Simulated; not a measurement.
All-electron atom: Sg+ in [Rn] 5f14 6d3 7s2 (the NIST ground configuration). All-electron calculation, non-relativistic Kohn-Sham, PBE, spin-unpolarised, spherical densities, point nucleus; relativity is left out, which matters for an element this heavy. Program: a radial shooting solver on a logarithmic mesh with Libxc functionals.

Unscreened Slater integrals over Kohn-Sham orbitals (eV).

| integral | value |
|---|---|
| F0(7s,7s) | 7.2039 |
| F0(7s,6d) | 8.4825 |
| G2(7s,6d) | 1.8426 |
| F0(7s,6p) | 8.8899 |
| G1(7s,6p) | 0.59280 |
| F0(7s,5f) | 9.3073 |
| G3(7s,5f) | 0.29851 |
| F0(6d,6d) | 12.172 |
| F2(6d,6d) | 6.4423 |
| F4(6d,6d) | 4.2878 |
| F0(6d,6p) | 13.869 |
| F2(6d,6p) | 6.9698 |
| G1(6d,6p) | 8.2593 |
| G3(6d,6p) | 5.1605 |
| F0(6d,5f) | 15.374 |
| F2(6d,5f) | 4.3064 |
| F4(6d,5f) | 2.0931 |
| G1(6d,5f) | 1.4838 |
| G3(6d,5f) | 1.3122 |
| G5(6d,5f) | 1.0498 |
| F0(6p,6p) | 16.717 |
| F2(6p,6p) | 9.1910 |
| F0(6p,5f) | 19.951 |
| F2(6p,5f) | 7.4355 |
| G2(6p,5f) | 3.2347 |
| G4(6p,5f) | 2.6168 |
| F0(5f,5f) | 30.192 |
| F2(5f,5f) | 15.324 |
| F4(5f,5f) | 10.168 |
| F6(5f,5f) | 7.5349 |

Derived for the open shells (J is the average intra-shell exchange parameter used in DFT+U). 6d: Racah B = F2/49 - 5 F4/441 = 0.08286 eV, C = 35 F4/441 = 0.3403 eV, C/B = 4.11, F4/F2 = 0.666, J = (F2 + F4)/14 = 0.7664 eV.

Time and hardware: the run behind this took 0.15 s on one thread (processor not recorded).
